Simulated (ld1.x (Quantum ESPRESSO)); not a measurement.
LDA (PZ) TM dataset for dysprosium, fully relativistic all-electron reference.

dysprosium, norm-conserving Troullier–Martins (Kleinman–Bylander form), made with ld1.x (Quantum ESPRESSO) 7.5 (LDA (PZ), fully relativistic). Core [Kr] 4d10, reference 4f9.5 5s2 5p6 5d0.5 6s2 6p0. Waves: 5p (bound): rc 2.30 bohr; 5d (bound): rc 3.20 bohr; 4f (bound): rc 1.00 bohr; 5s (bound): rc 2.25 bohr. Local part: the s channel. Core correction: none.

Open shells are filled in proportion to 2j + 1 (rel_dist='average').

Occupied shells without a wave of their own: 6s. They enter only through the test configuration that unscreens the potential.

All-electron outer shells of the reference configuration (LDA (PZ), scalar-relativistic, ld1.x):

```
shell  level (eV)  outermost node (bohr)  outermost maximum (bohr)
   4p     -294.51                   0.28                      0.51
   4d     -156.28                   0.26                      0.53
   5s      -51.03                   0.63                      1.14
   5p      -27.08                   0.67                      1.31
   4f       -6.26                      –                      0.53
   6s       -4.19                   1.56                      3.31
   5d       -1.93                   0.76                      2.01
   6p       -1.33                   1.89                      4.64
```

Task: Is a potential produced?

Result: No. ld1.x (Quantum ESPRESSO) 7.5 stopped with "run_pseudo: Errors in PS-KS equation": the pseudo-atom solver did not find the valence states with the expected number of nodes, which is the usual sign of a ghost state. Before that it printed "Warning: n=4, l=3 expected 0 nodes, found 1".

Timing: the run behind this lasted 0.92 s of wall time on one thread (processor not recorded).
